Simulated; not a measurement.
All-electron atom: Rf I in [Rn] 5f14 6d2 7s2 (the NIST ground configuration).

All-electron calculation, scalar-relativistic Kohn-Sham, PBE, spin-polarised, spherical densities, point nucleus; open shells are filled with parallel spins first (spin-orbit coupling, left out, can overturn this in heavy ions); hard spherical wall at 12 bohr. Program: a radial shooting solver on a logarithmic mesh with Libxc functionals.

Energy parts (hartree):
| part | energy |
|---|---|
| total | -38524.8072 |
| kinetic | 48611.1403 |
| electron-nucleus | -100579.1433 |
| Hartree | 14036.6721 |
| exchange-correlation | -593.4763 |

Orbitals (lengths in bohr, moments of r in powers of bohr; <r^-3> diverges for s and p1/2; r(90%) holds 90 % of the orbital's charge):
| orbital | occ. | eigenvalue (hartree) | r(90%) | <r^-3> |
|---|---|---|---|---|
| 1s down | 1 | -5818.034 | 0.0211 | - |
| 1s up | 1 | -5818.034 | 0.0211 | - |
| 2s up | 1 | -1143.273 | 0.0739 | - |
| 2s down | 1 | -1143.272 | 0.0739 | - |
| 2p up | 3 | -896.9871 | 0.0752 | 81830 |
| 2p down | 3 | -896.9863 | 0.0752 | 81830 |
| 3s up | 1 | -299.4983 | 0.180 | - |
| 3s down | 1 | -299.4982 | 0.180 | - |
| 3p up | 3 | -233.0656 | 0.194 | 20860 |
| 3p down | 3 | -233.0656 | 0.194 | 20860 |
| 3d up | 5 | -186.9904 | 0.184 | 2028 |
| 3d down | 5 | -186.9900 | 0.184 | 2028 |
| 4s up | 1 | -81.62125 | 0.373 | - |
| 4s down | 1 | -81.62067 | 0.373 | - |
| 4p up | 3 | -60.09021 | 0.414 | 5845 |
| 4p down | 3 | -60.08969 | 0.414 | 5845 |
| 4d up | 5 | -42.52725 | 0.437 | 529.7 |
| 4d down | 5 | -42.52660 | 0.437 | 529.7 |
| 4f up | 7 | -25.23272 | 0.436 | 123.3 |
| 4f down | 7 | -25.23217 | 0.436 | 123.3 |
| 5s up | 1 | -19.33080 | 0.738 | - |
| 5s down | 1 | -19.32943 | 0.738 | - |
| 5p up | 3 | -12.35543 | 0.851 | 1561 |
| 5p down | 3 | -12.35443 | 0.851 | 1560 |
| 5d up | 5 | -6.22022 | 0.997 | 120.3 |
| 5d down | 5 | -6.21934 | 0.997 | 120.3 |
| 6s up | 1 | -2.85226 | 1.62 | - |
| 6s down | 1 | -2.84196 | 1.61 | - |
| 6p up | 3 | -1.23204 | 2.12 | 237.9 |
| 6p down | 3 | -1.20865 | 2.11 | 241.8 |
| 5f up | 7 | -0.63806 | 1.49 | 16.27 |
| 5f down | 7 | -0.63213 | 1.47 | 16.38 |
| 7s up | 1 | -0.22836 | 4.77 | - |
| 7s down | 1 | -0.19326 | 4.93 | - |
| 6d up | 2 | -0.09066 | 4.55 | 5.702 |
| 6d down | 0 | -0.05527 | 4.86 | 5.526 |
| 7p up | 0 | -0.04761 | 7.49 | 13.25 |
| 7p down | 0 | -0.02739 | 7.78 | 11.00 |
| 7d up | 0 | 0.06909 | 9.67 | 1.052 |
| 7d down | 0 | 0.08209 | 9.71 | 1.226 |
| 6f up | 0 | 0.11342 | 9.80 | 0.01617 |
| 6f down | 0 | 0.12459 | 9.83 | 0.01305 |

The highest occupied level is 6d up at -2.467 eV. Spin moment in Bohr magnetons: 2. Summed over all electrons, <r^2> = 87.73 bohr^2, which gives a Langevin (diamagnetic) susceptibility term of -69.5 x 10^-6 cm^3/mol. The pressure on the wall is 0.00228 GPa.

Timing: the calculation behind this took 0.46 s of wall time on one thread (processor not recorded).
